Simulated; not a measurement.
Os III, configuration [Kr] 4d10 4f14 5s2 5p5.5 5d6.5 (fractional occupations, a model configuration).

All-electron calculation, scalar-relativistic Kohn-Sham, LDA (Slater exchange, Perdew-Wang correlation), spin-polarised, spherical densities, point nucleus; open shells are filled with parallel spins first (spin-orbit coupling, left out, can overturn this in heavy ions). Program: a radial shooting solver on a logarithmic mesh with Libxc functionals.

Energy parts (Ry):
part                       energy
total                 -34484.5502
kinetic                38221.1155
electron-nucleus      -85391.4426
Hartree                13341.5716
exchange-correlation    -655.7947

Orbitals (lengths in bohr, moments of r in powers of bohr; r(90%) holds 90 % of the orbital's charge):
| orbital | occ. | eigenvalue (Ry) | <r^4> | r(90%) | <r^2> |
|---|---|---|---|---|---|
| 1s up | 1 | -5427.061 | 5.128e-07 | 0.0324 | 0.0004337 |
| 1s down | 1 | -5427.057 | 5.128e-07 | 0.0324 | 0.0004337 |
| 2s up | 1 | -946.3973 | 0.00007635 | 0.116 | 0.006647 |
| 2s down | 1 | -946.3799 | 0.00007635 | 0.116 | 0.006647 |
| 2p up | 3 | -824.5198 | 0.00006069 | 0.110 | 0.005535 |
| 2p down | 3 | -824.5038 | 0.00006069 | 0.110 | 0.005535 |
| 3s up | 1 | -221.2566 | 0.002791 | 0.285 | 0.04305 |
| 3s down | 1 | -221.2467 | 0.002790 | 0.285 | 0.04305 |
| 3p up | 3 | -185.4790 | 0.003025 | 0.291 | 0.04393 |
| 3p down | 3 | -185.4684 | 0.003024 | 0.291 | 0.04393 |
| 3d up | 5 | -145.4573 | 0.002329 | 0.273 | 0.03639 |
| 3d down | 5 | -145.4431 | 0.002329 | 0.273 | 0.03639 |
| 4s up | 1 | -47.72951 | 0.06437 | 0.620 | 0.2108 |
| 4s down | 1 | -47.70915 | 0.06433 | 0.620 | 0.2107 |
| 4p up | 3 | -35.99127 | 0.08596 | 0.668 | 0.2404 |
| 4p down | 3 | -35.97026 | 0.08583 | 0.668 | 0.2403 |
| 4d up | 5 | -21.42168 | 0.1233 | 0.732 | 0.2772 |
| 4d down | 5 | -21.39632 | 0.1227 | 0.732 | 0.2768 |
| 5s up | 1 | -8.15589 | 1.881 | 1.44 | 1.134 |
| 5s down | 1 | -8.01123 | 1.854 | 1.43 | 1.125 |
| 4f up | 7 | -5.22399 | 0.3244 | 0.910 | 0.3832 |
| 4f down | 7 | -5.18374 | 0.3134 | 0.904 | 0.3783 |
| 5p up | 3 | -5.15833 | 3.594 | 1.70 | 1.537 |
| 5p down | 2.5 | -4.98865 | 3.568 | 1.69 | 1.529 |
| 5d up | 5 | -1.81808 | 18.39 | 2.56 | 3.249 |
| 5d down | 1.5 | -1.64271 | 20.74 | 2.63 | 3.396 |

The highest occupied level is 5d down at -22.350 eV. The density falls to 0.001 e/bohr^3 at r = 3.65 bohr.

Run time: the run behind this took 0.3 s on one thread (processor not recorded).
